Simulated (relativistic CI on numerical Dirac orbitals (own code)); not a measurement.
**Calculated levels, Es⁸⁵⁺**

Method of calculation: Dirac-Coulomb-Breit CI, KLI orbitals optimised for each configuration, model QED, unscaled Slater integrals (own radial code, finite nucleus).

Configurations in the expansion (outside the closed core [Ne]): 3s²3p², 3s²3p3d, 3s3p³, 3s²3d², 3p⁴, 3s3p²3d, 3p²3d², 3s3p3d², 3p³3d, 3s²3d4s, 3s²3d4p, 3s²3p4s, 3s3p3d4s, 3s²3p4p, 3p³4s, 3s3p3d4p, 3s²3p4d, 3p³4p, 3s²3p4f, 3s3p²4s, 3p²3d4s, 3p²3d4p, 3s3p²4p, 3s3p²4d, 3s3p²4f, 3s²4s², 3s²3p5s, 3s²4s4p, 3s²3p5p, 3s²3p5d, 3s²3p5f, 3s²4p², 3s²3p5g, 3s3p4s², 3s3p4s4p, 3s3p²5s. Levels of other configurations are missing.

The lowest level is 3s²3p² ³P0, with 67 % of that term; Hund's rules for 3s²3p² give ³P with J = 0, in agreement.

```
No.  Configuration  Term  J   E (eV)    %  Landé g  Lifetime (s)
  1         3s²3p²    ³P  0     0.00   67                       
  2         3s²3p²    ³P  1  1510.33  100    1.477      5.10e-11
  3         3s²3p²    ¹D  2  1522.51   66    1.140      7.10e-10
  4          3s3p³   ³P°  2  1789.19   48    1.468      1.48e-11
  5          3s3p³   ¹P°  1  1820.99   22    1.024      1.70e-13
  6        3s²3p3d   ³F°  2  1827.81   73    0.752      3.93e-11
  7        3s²3p3d   ³D°  1  1905.93   35    0.911      1.25e-14
  8        3s3p²3d    ³D  1  2114.41   48    0.460      7.85e-12
  9        3s3p²3d    ³D  2  2125.96   30    1.087      7.84e-12
 10        3s²3p3d   ³P°  2  2168.00   47    1.268      6.34e-13
 11        3s²3p3d   ³F°  3  2171.72   47    1.086      7.97e-13
 12        3s3p²3d    ³D  3  2448.20   39    1.316      7.66e-13
 13        3s3p²3d    ³D  2  2469.99   26    1.032      7.21e-13
 14         3s²3p²    ³P  2  3045.44   65    1.304      1.15e-11
 15         3s²3p²    ¹S  0  3075.07   67               1.47e-11
 16          3s3p³   ³D°  2  3281.27   49    1.500      1.35e-13
 17          3s3p³   ³D°  3  3310.55   94    1.294      1.98e-13
 18          3s3p³   ³P°  0  3321.34   77               1.40e-13
 19          3s3p³   ¹D°  2  3339.14   44    1.101      6.63e-14
 20          3s3p³   ³P°  1  3344.10   23    1.225      9.72e-14
 21          3s3p³   ³P°  1  3367.33   34    1.309      1.94e-14
 22        3s²3p3d   ³F°  3  3394.75   48    1.058      2.96e-14
 23        3s²3p3d   ³P°  0  3412.21   76               1.79e-14
 24        3s²3p3d   ³P°  1  3412.55   36    1.129      1.37e-14
 25          3s3p³   ¹D°  2  3415.67   32    1.043      1.13e-14
 26        3s3p²3d    ⁵F  2  3582.85   36    1.078      7.26e-13
 27        3s3p²3d    ⁵D  0  3589.42   77               3.44e-12
 28        3s3p²3d    ⁵D  1  3592.56   48    1.084      1.02e-12
 29        3s3p²3d    ⁵F  3  3601.39   40    1.099      8.86e-13
 30        3s3p²3d    ³G  4  3627.33   33    1.119      6.80e-12
```

Energies count from the lowest computed level; ° marks odd parity; lifetimes are radiative, by E1, M1, E2, M2 decay to levels of this space only.

The mean weight of the leading LS term, summed over parents, in these 30 levels is 51 %, and that of the leading jj configuration (from the same eigenvectors) 90 %, so jj coupling describes them better and the LS labels are nominal.

At this charge energies of transitions that change n are usually good to better than 1 %, and those within a shell (Δn = 0) to a few per cent.

LS names give the leading component of a level, which can be under half, so a name can repeat, a term be missing and a line seem to break the LS rules.

Run time: the calculation behind this needed 2.7 s of wall time on one thread (processor not recorded).
